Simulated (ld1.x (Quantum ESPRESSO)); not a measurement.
Scattering properties, TM potential for gallium

Ga (Z = 31), norm-conserving Troullier–Martins (Kleinman–Bylander form), made with ld1.x (Quantum ESPRESSO) 7.5 (PW91, fully relativistic). Core [Ar], reference 3d10 4s2 4p0 (charge +1). Waves: 4s (bound): rc 1.75 bohr; 4p (bound, empty): rc 1.80 bohr; 3d (bound): rc 0.70 bohr. Local part: the d channel. Core correction: a·sin(br)/r model core inside 0.40 bohr.

Open shells are filled in proportion to 2j + 1 (rel_dist='average').

The phase is arctan(r·u′/u) with u = r·R(r), unwrapped; energies in Ry, scanned from -4 to 5 Ry. A pole is an energy at which the radial function vanishes at the test radius. The pseudo phase is shifted by a multiple of π to meet the all-electron one at the reference energy, and phase errors are pseudo minus all-electron; the curves can meet again beyond the range given. Levels narrower than the energy grid can be missing from the lists of poles.

**Question.** For each channel, where are the poles, and over which energies does the pseudopotential scatter like the atom?

**Answer.**

```json
{"channel": "s", "radius (bohr)": "1.96", "reference energy (Ry)": "-1.21", "poles, all-electron": "2.43", "poles, pseudo": "0.01, 3.03", "unbroken range about the reference energy with phases within 0.05 rad": "below -0.4", "phase error 1 Ry above the reference energy (rad)": "-0.096"}
{"channel": "p1/2", "radius (bohr)": "1.96", "reference energy (Ry)": "-0.68", "poles, all-electron": "3.89", "poles, pseudo": "3.08", "unbroken range about the reference energy with phases within 0.05 rad": "below 2.8", "phase error 1 Ry above the reference energy (rad)": "-0.020"}
{"channel": "p3/2", "radius (bohr)": "1.96", "reference energy (Ry)": "-0.67", "poles, all-electron": "4.02", "poles, pseudo": "3.08", "unbroken range about the reference energy with phases within 0.05 rad": "below 2.4", "phase error 1 Ry above the reference energy (rad)": "-0.024"}
{"channel": "d3/2", "radius (bohr)": "1.96", "reference energy (Ry)": "-2.04", "poles, all-electron": "-1.86", "poles, pseudo": "-1.84", "unbroken range about the reference energy with phases within 0.05 rad": "not even at the reference energy", "phase error 1 Ry above the reference energy (rad)": "+0.004"}
{"channel": "d5/2", "radius (bohr)": "1.96", "reference energy (Ry)": "-2.01", "poles, all-electron": "-1.83", "poles, pseudo": "-1.84", "unbroken range about the reference energy with phases within 0.05 rad": "not even at the reference energy", "phase error 1 Ry above the reference energy (rad)": "-0.002"}
```

Note: ghost states, extra bound levels that the all-electron valence spectrum of the same l lacks: s at -854.3 eV, p3/2 at -362.0 eV, p1/2 at -361.1 eV. A true bound ghost makes a file unfit for plane-wave use. The potential misses its own reference levels by up to 0.3 eV.

Phases in the d3/2 channel:

```tsv
E (Ry)	all-electron	pseudo
-4.00	1.291	1.291
-3.76	1.278	1.278
-3.52	1.261	1.262
-3.28	1.240	1.241
-3.04	1.211	1.212
-2.80	1.165	1.167
-2.56	1.074	1.081
-2.32	0.778	0.819
-2.08	-0.986	-0.839
-1.84	-1.595	-1.572
-1.60	-1.727	-1.718
-1.36	-1.791	-1.785
-1.12	-1.835	-1.830
-0.88	-1.871	-1.867
-0.64	-1.905	-1.901
-0.40	-1.940	-1.937
-0.16	-1.978	-1.974
0.08	-2.022	-2.017
0.32	-2.073	-2.068
0.56	-2.135	-2.130
0.80	-2.215	-2.207
1.04	-2.317	-2.308
1.28	-2.455	-2.442
1.52	-2.642	-2.623
1.76	-2.888	-2.864
2.00	-3.188	-3.159
2.24	-3.499	-3.470
2.48	-3.769	-3.745
2.72	-3.979	-3.959
2.96	-4.134	-4.119
3.20	-4.248	-4.236
3.44	-4.335	-4.325
3.68	-4.402	-4.394
3.92	-4.455	-4.448
4.16	-4.499	-4.492
4.40	-4.535	-4.529
4.64	-4.565	-4.560
4.88	-4.592	-4.587
```

The run behind this took 2.8 s on one thread (processor not recorded).
